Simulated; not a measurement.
System: Ge4H10, net charge 0, singlet state. SMILES: [GeH2]([GeH2][GeH3])[GeH3]

Atoms: Ge1, Ge2, Ge3, Ge4, H5, H6, H7, H8, H9, H10, H11, H12, H13, H14. Bonds: Ge1-Ge2, Ge1-H5, Ge1-H6, Ge1-H7, Ge2-Ge3, Ge2-H8, Ge2-H9, Ge3-Ge4, Ge3-H10, Ge3-H11, Ge4-H12, Ge4-H13, Ge4-H14.

Optimised bond lengths (Å) and angles (degrees) at several levels: PBE/def2-TZVP with the program; PBE0/def2-TZVP with the program; wB97X-V/def2-TZVP with the program.

| coordinate | PBE/def2-TZVP | PBE0/def2-TZVP | wB97X-V/def2-TZVP |
|---|---|---|---|
| Ge1-Ge2 | 2.440 | 2.426 | 2.418 |
| Ge1-H5 | 1.548 | 1.538 | 1.534 |
| Ge2-Ge3 | 2.445 | 2.429 | 2.419 |
| Ge2-H8 | 1.552 | 1.541 | 1.537 |
| Ge2-Ge1-H5 | 110.9 | 110.8 | 111.2 |
| Ge2-Ge1-H6 | 110.2 | 110.1 | 109.7 |
